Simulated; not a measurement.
Results of a calculation; reference values are marked as such.
Q: Coherent X-ray form factor from a spherical all-electron density. Code: a radial shooting solver on a logarithmic mesh with Libxc functionals. Model: Dirac Kohn-Sham, revPBE, spin-unpolarised, spherical densities, finite nucleus; Fermi nuclear charge, rms radius of each element as measured or else 0.836 A^(1/3) + 0.57 fm.

sin(theta)/lambda (1/angstrom)  f0 (electrons)
0.05                                   100.755
0.1                                     97.508
0.15                                    93.193
0.2                                     88.466
0.25                                    83.640
0.3                                     78.887
0.4                                     70.076
0.5                                     62.607
0.6                                     56.479
0.8                                     47.233
1                                       40.573
1.25                                    34.310
1.5                                     29.298
2                                       21.528

The species is in the configuration that NIST lists as its ground one. Which atom or ion scatters so?

A: The lawrencium ion Lr+, [Rn] 5f14 7s2. Extrapolating in s^2 from the first two rows gives f0(0) = 101.8, near the electron count 102; among species with that count, the fall with angle is slower the higher Z, and the table is that of Z = 103; from so few rows the species is fixed only to a neighbour or two.

Run time: the run behind this took 0.22 s of wall time on one thread (processor not recorded).
